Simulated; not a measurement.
Start from `C#[C][Ti]([F])([F])[F]` and change one element to get `C#[C][Hf]([F])([F])[F]`.

PBE0-D4/def2-TZVP geometries, multiplicity 1.

Elements past krypton have def2 core potentials. Scalar relativity is left out up to krypton.

| property | `C#[C][Ti]([F])([F])[F]` |
| --- | --- |
| HOMO–LUMO gap (PBE/def2-TZVPP) / eV | 3.58 |
| LUMO energy (PBE0/def2-TZVPP) / eV | -3.25 |
| HOMO–LUMO gap (ωB97M-V/def2-TZVPP) / eV | 10.13 |
| HOMO–LUMO gap (B3LYP/def2-TZVPP) / eV | 5.16 |
| LUMO energy (ωB97M-V/def2-TZVPP) / eV | -1.02 |
| size of the dipole moment (ωB97M-V/def2-TZVPP) / D | 1.57 |

What does the change do to each property? (An estimate is asked.)

Computed: 
```json
{"property": "HOMO–LUMO gap (PBE/def2-TZVPP) / eV", "`C#[C][Hf]([F])([F])[F]`": "4.99", "shift": "1.41"}
{"property": "LUMO energy (PBE0/def2-TZVPP) / eV", "`C#[C][Hf]([F])([F])[F]`": "-1.68", "shift": "1.57"}
{"property": "HOMO–LUMO gap (ωB97M-V/def2-TZVPP) / eV", "`C#[C][Hf]([F])([F])[F]`": "11.38", "shift": "1.25"}
{"property": "HOMO–LUMO gap (B3LYP/def2-TZVPP) / eV", "`C#[C][Hf]([F])([F])[F]`": "6.57", "shift": "1.41"}
{"property": "LUMO energy (ωB97M-V/def2-TZVPP) / eV", "`C#[C][Hf]([F])([F])[F]`": "0.41", "shift": "1.43"}
{"property": "size of the dipole moment (ωB97M-V/def2-TZVPP) / D", "`C#[C][Hf]([F])([F])[F]`": "1.41", "shift": "-0.16"}
```

With PBE0 the HOMO rises by 0.20 eV and the LUMO rises by 1.57 eV, so the gap widens by about 1.37 eV. PBE moves the HOMO by 0.19 eV and ωB97M-V by 0.18 eV. Dipoles are sizes alone; their direction can turn.

B3LYP here is the variant with VWN-RPA as its local correlation; programs differ in this.

Positive LUMOs are unbound, so they and the gaps depend on the basis.

Wall-clock times of runs on species here (7 atoms): PBE0-D4/def2-TZVPP single point (2 runs), 2.5 to 2.7 s each; B97M-V/def2-TZVPP single point (2 runs), 8.5 to 10 s each; wB97M-V/def2-TZVPP single point (2 runs), 10 to 11 s each; PBE0-D4/def2-TZVP relaxation (2 runs), 15 to 23 s each; PBE0-D4/def2-TZVP vibrational analysis (2 runs), 94 s to 1.7 min each. They ran on 4 threads of Arm Neoverse V1 or Arm Neoverse V2. The hosts were shared, so the times are rough. The program was a development build.
